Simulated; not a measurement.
```yaml
crystal:
  periodic: [false, false, false]
  atoms:
    - {symbol: Pb, position_ang: [-0.031284, -0.358337, -1.969352]}
    - {symbol: Pb, position_ang: [-1.638639, -1.813450, 1.279063]}
    - {symbol: Pb, position_ang: [0.482586, 1.439034, 1.296095]}
    - {symbol: Te, position_ang: [1.267050, -1.516281, 0.628907]}
    - {symbol: Te, position_ang: [-2.240230, 0.725886, -0.056270]}
    - {symbol: Te, position_ang: [2.160507, 1.523147, -1.178443]}
basis:
  gaussian: {orbitals: def2-TZVP, initial_orbitals: start.molden}
total_charge: 1
magnetization: {spin_polarized: true, initial_magnetization: 1}
hamiltonian: {xc: {name: wB97M-V}}
scf: {omitted_lower_state_checks: [starts]}
output: {forces: true, orbitals: {seedname: orbitals}}
```

The file start.molden holds the orbitals of an earlier run on this structure, at another level or in another basis.

```sh
$ dft run in.yaml --threads 4 --pin off --events-out ev --progress --plain --max-ram 6963MiB
```

Problem. Does this run fit into the memory that it is given?

Solution. No. It has 300 basis functions, and the program plans for 8 GiB where 7 GiB are given.

Run time: the wB97M-V/def2-TZVP single point behind this (6 atoms in its input) lasted 12 s of wall time on 4 threads of Intel Xeon at 2.7 GHz. The host was shared with other jobs. The program was a development build.
